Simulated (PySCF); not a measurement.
**Bond energies at HF/def2-SVP beside a composite method**

PySCF, lowest determinants of a PBE0 search. The composite is CCSD(T) extrapolated to the basis-set limit from two correlation-consistent sets, with core-valence (CV) and scalar-relativistic (SR) terms as its label shows; it has no spin–orbit coupling and nothing beyond (T).

```tsv
species	state (unpaired electrons)	De HF (eV)	De composite (eV)	composite	dissociates to
PO	doublet (π ↑)	2.06	6.16	CCSD(T)/CBS(TQ)+CV+SR	P + O
AtBr	singlet (closed shell)	0.52	2.10	CCSD(T)/CBS(TQ)	At + Br
InF	singlet (closed shell)	3.52	5.64	CCSD(T)/CBS(DT)+CV	In + F
CN⁺	triplet (σ ↑, π ↑)	2.24	4.97	CCSD(T)/CBS(TQ)+CV+SR	C⁺ + N
KH	singlet (closed shell)	0.78	1.84	CCSD(T)/CBS(TQ)	K + H
PbCl	doublet (π ↑)	2.30	3.73	CCSD(T)/CBS(DT)	Pb + Cl
PS	doublet (π ↑)	1.46	4.49	CCSD(T)/CBS(TQ)+SR	P + S
TeCl	doublet (π ↑)	1.04	2.76	CCSD(T)/CBS(TQ)	Te + Cl
```

Q: Does HF bind more or less than the composite, by how much on average, and where is the difference largest?

A: HF/def2-SVP binds less on average, method and basis taken together: the mean signed difference is -2.22 eV and the mean absolute one 2.22 eV; it is largest for PO (-4.10 eV).

The molecules are drawn from runs that passed checks on state, spin purity and fit, so the hardest cases are missing and the errors look smaller than over all diatomics.

Correlated steps freeze the inner cores (2 to 18 orbitals); shallow outer-core shells are correlated. UHF and ROHF references stand side by side, which adds small steps between rows. These are scalar-relativistic numbers at best; spin–orbit coupling would shift them, the dissociation energy most. For an ion De counts to the pair picked by the measured ionisation energies or electron affinities, which need not be the lowest pair at this level. Where the molecule has an RHF reference, its open-shell atoms are computed with UHF. The CCSD T1 diagnostic is raised in CN⁺, a sign that a single reference may not be enough there. UHF is strongly spin-contaminated for PS, so the ROHF reference used there is far from stable. States were picked by a PBE0 search and need not be the measured ground states.
